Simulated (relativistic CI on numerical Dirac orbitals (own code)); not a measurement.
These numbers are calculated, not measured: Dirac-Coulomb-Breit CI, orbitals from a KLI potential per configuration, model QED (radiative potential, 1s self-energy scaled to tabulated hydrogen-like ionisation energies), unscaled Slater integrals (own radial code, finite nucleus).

The strongest absorption lines from the ground level of an ion, among the configurations computed and to levels below about 26800 eV (vacuum wavelength in Å, gf): 0.5286 (0.23), 0.6672 (0.17), 0.6673 (0.21), 0.6759 (1), 0.7071 (0.11), 0.7099 (0.38), 3.0265 (0.5), 3.0267 (0.27).

(1) Which ion is it?
A. Th83+
B. Th87+
C. Bi78+
D. Th85+

Answers

(1) D. Th85+ has 5 electrons and the ground level 2s2.2p 2P°_1/2; the strongest line goes to 2s2.3d 2D_3/2. The pattern of lines fixes the number of electrons, and along that sequence the line energies rise steadily with the charge (about as its square where n changes within one kind of shell, about linearly where n is kept but much faster in heavy ions where fine structure, which grows about as Z⁴, sets the gap, and irregularly where shells cross), which fixes Z. Configurations outside the model, such as inner-shell arrays, can give stronger lines. At this charge energies of transitions that change n are usually good to better than 1 %, and those within a shell (Δn = 0) to a few per cent.

LS names give the leading component of a level, which can be under half, so a name can repeat, a term be missing and a line seem to break the LS rules.

The run behind this took 0.64 s (wall time) on one thread (processor not recorded).
